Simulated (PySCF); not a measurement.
## Ionisation energy of Ra⁶⁹⁺ by level of theory

Ra⁶⁹⁺ [Ar] 3d1 [3d3/2^1, M_J = 3/2] → Ra⁷⁰⁺ [Ar], as a difference of total energies. Computed with PySCF 2.14 in an even-tempered Gaussian basis (15 s from 25 bohr⁻², ratio 2.8; 13 p from 32 bohr⁻², ratio 2.8; 8 d from 32 bohr⁻², ratio 2.8; 3 f from 98 bohr⁻², ratio 3), with the two-component X2C-1e Hamiltonian. Correlated levels: [Ne] frozen; the 72 highest virtual spinors dropped. "Screened" scales the spin-orbit matrix elements by Boettger's factors to mimic the two-electron term; Breit and QED terms are absent.

```json
{"method": "GHF (spin-free)", "ionisation energy (eV)": "8153.3"}
{"method": "GMP2 (spin-free)", "ionisation energy (eV)": "8152.8"}
{"method": "GHF (screened spin-orbit)", "ionisation energy (eV)": "8257.2"}
{"method": "GMP2 (screened spin-orbit)", "ionisation energy (eV)": "8256.9"}
```

Breit and QED terms and the two-electron picture change are absent.

The spin-free rows lack the spin-orbit shift.

For comparison: 8250 ± 50 eV (theoretical estimate listed by NIST; NIST Atomic Spectra Database, ionization energies).
